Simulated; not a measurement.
Results of a calculation; reference values are marked as such.
Spin polarisation of the 5f5 shell in Np2+. Start: [Rn] 5f(up 2.5, down 2.5); electrons of 5f are moved from spin down to spin up, other shells keep equal spins. Level of theory: non-relativistic Kohn-Sham, PBE, spin-polarised, spherical densities, point nucleus (a radial shooting solver on a logarithmic mesh with Libxc functionals).

| moment (Bohr magnetons) | E - E(0) (eV) | e(5f up) (eV) | e(5f down) (eV) | 6p down minus up (eV) | 6s down minus up (eV) |
|---|---|---|---|---|---|
| 0 | 0.000 | -19.222 | -19.222 | 0.000 | 0.000 |
| 1 | -0.143 | -19.497 | -18.924 | 0.348 | 0.434 |
| 2 | -0.573 | -19.748 | -18.601 | 0.696 | 0.869 |
| 3 | -1.290 | -19.974 | -18.254 | 1.047 | 1.307 |
| 4 | -2.294 | -20.176 | -17.880 | 1.400 | 1.748 |
| 5 | -3.586 | -20.353 | -17.480 | 1.758 | 2.193 |

At moment 5 the spin-polarisation energy is -3.586 eV and the 5f exchange splitting 2.873 eV, that is 0.575 eV per Bohr magneton; E = -I m^2/4 would give I = 0.574 eV.

Time and hardware: 6 timed runs behind this took 0.29 s of wall time each, on one thread (processor not recorded).
